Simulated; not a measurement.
Reactions of CH5NSSi, SMILES `N=C([SiH3])S`.

Computed with an electronic-structure code on PBE0-D4/def2-TZVP structures; ΔE is electronic, products minus reactants. CBS: MP2 limit from def2 TZ/QZ plus the TZ coupled-cluster correction, frozen cores. This one scheme is used for every species. For Ge outer-core shells are correlated without core-valence functions, which leaves a few kJ/mol of doubt a bond. Scalar relativity is left out up to krypton. One conformer a species, not always the lowest.

Q: Order these by ΔE at CCSD(T)/CBS, lowest first. (An estimate is asked.)
A. `N=C([SiH3])S` + `O[Si](Cl)(Cl)Cl` → `[SiH3]O[Si](Cl)(Cl)Cl` + `N=CS`
B. `N=C([SiH3])S` → `CS[Si]N`
C. `N=C([SiH3])S` + `[CH2]1[NH][GeH2]1` → `[SiH3][GeH]1[CH2][NH]1` + `N=CS`
D. `N=C([SiH3])S` → `SC1N[SiH2]1`
E. `N=C([SiH3])S` + `[OH][GeH]` → `[SiH3][O][GeH]` + `N=CS`

A: B (-174.8 kJ/mol), A (-113.4 kJ/mol), E (-99.3 kJ/mol), C (-37.3 kJ/mol), D (+26.5 kJ/mol).

Largest T1 diagnostic: 0.016, for `[OH][GeH]`.

Wall-clock times of runs on species here: PBE0-D4/def2-TZVP vibrational analysis (7 runs), 14 s to 2.7 min each. They ran on 2 to 4 threads of various AMD EPYC and Arm Neoverse processors (where recorded). Some shared hosts; development build.
